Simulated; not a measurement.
Results at the PBE0-D4/def2-TZVP geometry: LUMO energy (ωB97M-V/def2-TZVPP) -0.17 eV; HOMO–LUMO gap (PBE0/def2-TZVPP) 5.05 eV; LUMO energy (PBE0/def2-TZVPP) -1.87 eV.

Each molecule was computed in one conformer, which needn't be the lowest.

**Question.** Which molecule gave them?
A. `O[SiH2][Al]([OH])[OH]`
B. `C[SiH](N)[GaH2]`
C. `C=COC(=C)N`
D. `[SiH3]C#CS`

**Answer.** B. The others give `O[SiH2][Al]([OH])[OH]`: 0.98, 6.97, -0.69; `C=COC(=C)N`: 2.36, 6.70, 0.47; `[SiH3]C#CS`: 1.22, 6.21, -0.81.

Wall-clock times of runs on species here: PBE0-D4/def2-TZVP vibrational analysis (2 runs), 60 s to 2.8 min each. They ran on 4 threads of Arm Neoverse V1 (where recorded). Some shared hosts; development build.
